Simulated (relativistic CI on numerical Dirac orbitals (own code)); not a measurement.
Og I: what numerical and physical settings do to a radial Dirac CI calculation

Reference input:

```
atom Og  Z=118  charge=0  electrons=118
nucleus A=295  rms_radius_fm=6.1352
hamiltonian dirac-coulomb  breit=on  qed=on  c_scale=1
orbitals kli  potential=per-configuration
slater_scale 1
correlation none
mixing on
grid step=0.0125 r_max=393.8
scf mixing=0.4 start=green max_iterations=150 tolerance=2e-08 node_fill=0.05
configurations
  [Rn] 5f14 6d10 7s2 7p6
  [Rn] 5f14 6d10 7s2 7p5 7d
  [Rn] 5f14 6d10 7s2 7p5 8s
end
```

Computed lowest total energy -54638.99342 Ha, first excitation 29085.8 cm⁻¹, 41 SCF steps. Runs with settings changed; * marks those that are bad on purpose (the QED terms keep the true α when c is scaled):

```tsv
Changed	Outcome	Lowest level	ΔE (Ha)	First excitation (cm⁻¹)	SCF steps	Message
iteration limit 30	converged	7p6 1S_0	0	29085.8	41	
nuclear radius 6.7487 fm	converged	7p6 1S_0	33.9	29212.1	41	
end of the grid at 275.66 bohr, SCF tolerance 0.0001	converged	7p6 1S_0	1.53e-05	29084.6	26	
speed of light × 1.25, Breit term off	converged	7p6 1S_0	3990	43471.2	38	
configuration list: overfill *	refused				0	configuration [Rn] 5f14 6d10 7p7: a shell holds more than 4l+2 electrons
SCF tolerance 0.01 *	converged	7p6 1S_0	0.0199	25640.4	17
```

With so few configurations and no correlation, terms lie too far apart (by 10 to 50 % near neutrality), their order can be wrong, and levels of other configurations are missing.
